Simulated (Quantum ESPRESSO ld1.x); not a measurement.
All-electron atom: Fm2+ in [Rn] 5f12. All-electron calculation, Dirac Kohn-Sham, PBEsol, spin-unpolarised, spherical densities, point nucleus; open shells are shared between the two j in proportion to 2j + 1. Program: ld1.x of Quantum ESPRESSO 7.5.

Normalised radial functions P(r) = r R(r) (large component), r in bohr:

r	5d3/2	6p3/2	5f5/2
0.0007793	0.0001	0.0010	0.0000
0.001048	0.0001	0.0018	0.0000
0.001409	0.0003	0.0030	0.0000
0.001894	0.0005	0.0051	0.0000
0.002546	0.0009	0.0085	0.0000
0.003396	0.0018	0.0139	0.0000
0.004566	0.0035	0.0227	0.0000
0.006139	0.0069	0.0362	0.0001
0.008253	0.0136	0.0562	0.0001
0.0111	0.0268	0.0835	0.0004
0.0148	0.0509	0.1160	0.0011
0.0199	0.0956	0.1494	0.0029
0.02675	0.1713	0.1681	0.0076
0.03597	0.2858	0.1482	0.0190
0.04836	0.4286	0.0660	0.0453
0.06501	0.5466	-0.0747	0.0997
0.08671	0.5309	-0.2038	0.1944
0.1166	0.2575	-0.2054	0.3375
0.1567	-0.2668	0.0000	0.4880
0.2107	-0.7331	0.2674	0.5427
0.2833	-0.6515	0.2671	0.3713
0.3809	0.1261	-0.1106	-0.0643
0.5081	1.0321	-0.4513	-0.5939
0.6831	1.3746	-0.2770	-0.9708
0.9184	1.0103	0.3388	-1.0121
1.235	0.4626	0.8313	-0.7997
1.66	0.1318	0.8692	-0.5157
2.232	0.0217	0.5780	-0.2783
2.977	0.0019	0.2608	-0.1259
4.002	0.0001	0.0726	-0.0431
5.381	0.0000	0.0111	-0.0101

5d3/2: eigenvalue -158.94 eV, 2 radial nodes at r = 0.136, 0.367 bohr, <r> = 0.728 bohr, 90 % of the charge inside 1.06 bohr. 6p3/2: eigenvalue -36.392 eV, 4 radial nodes at r = 0.0561, 0.157, 0.355, 0.789 bohr, <r> = 1.67 bohr, 90 % of the charge inside 2.43 bohr. 5f5/2: eigenvalue -20.600 eV, 1 radial node at r = 0.367 bohr, <r> = 1.09 bohr, 90 % of the charge inside 1.76 bohr.

Run time: the run behind this needed 0.89 s (wall time) on one thread (processor not recorded).
